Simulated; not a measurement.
`[CH3][Ge]([OH])([OH])[Cl]` and `[OH][Ge]([OH])([Cl])[Cl]` differ in one atom or group.

PBE0-D4/def2-TZVP geometries, multiplicity 1. Each molecule was computed in one conformer, which needn't be the lowest.

Scalar relativity is left out up to krypton.

| property | `[CH3][Ge]([OH])([OH])[Cl]` |
| --- | --- |
| size of the dipole moment (B3LYP/def2-TZVPP) / D | 0.88 |
| HOMO–LUMO gap (PBE0/def2-TZVPP) / eV | 8.97 |
| size of the dipole moment (ωB97M-V/def2-TZVPP) / D | 0.87 |
| HOMO energy (PBE0/def2-TZVPP) / eV | -8.89 |
| HOMO energy (B3LYP/def2-TZVPP) / eV | -8.61 |
| LUMO energy (PBE0/def2-TZVPP) / eV | 0.08 |

Question: Give the same properties after the change, and the shifts. (An estimate is asked.)

Answer: The calculation gave: 
```
                                          property  `[OH][Ge]([OH])([Cl])[Cl]`  shift
  size of the dipole moment (B3LYP/def2-TZVPP) / D                        1.94   1.06
              HOMO–LUMO gap (PBE0/def2-TZVPP) / eV                        8.23  -0.74
size of the dipole moment (ωB97M-V/def2-TZVPP) / D                        1.95   1.08
                HOMO energy (PBE0/def2-TZVPP) / eV                       -9.35  -0.46
               HOMO energy (B3LYP/def2-TZVPP) / eV                       -9.05  -0.44
                LUMO energy (PBE0/def2-TZVPP) / eV                       -1.12  -1.20
```

With PBE0 the HOMO falls by 0.46 eV and the LUMO falls by 1.20 eV, so the gap narrows by about 0.74 eV. PBE moves the HOMO by -0.56 eV and ωB97M-V by -0.44 eV. The zero-point energy changes by -92.7 kJ/mol with -9 modes. Dipoles are sizes alone; their direction can turn.

B3LYP here is the variant with VWN-RPA as its local correlation; programs differ in this.

Positive LUMOs are unbound, so they and the gaps depend on the basis.

Wall-clock times of runs on species here (7 to 10 atoms): PBE0-D4/def2-TZVPP single point (2 runs), 4 to 5.5 s each; B97M-V/def2-TZVPP single point (2 runs), 9 to 11 s each; wB97M-V/def2-TZVPP single point (2 runs), 14 to 15 s each; PBE0-D4/def2-TZVP relaxation (2 runs), 43 to 51 s each; PBE0-D4/def2-TZVP vibrational analysis (2 runs), 2.3 to 3.1 min each. They ran on 4 threads of Arm Neoverse V1 (where recorded). Some hosts were shared with other jobs. The program was a development build.
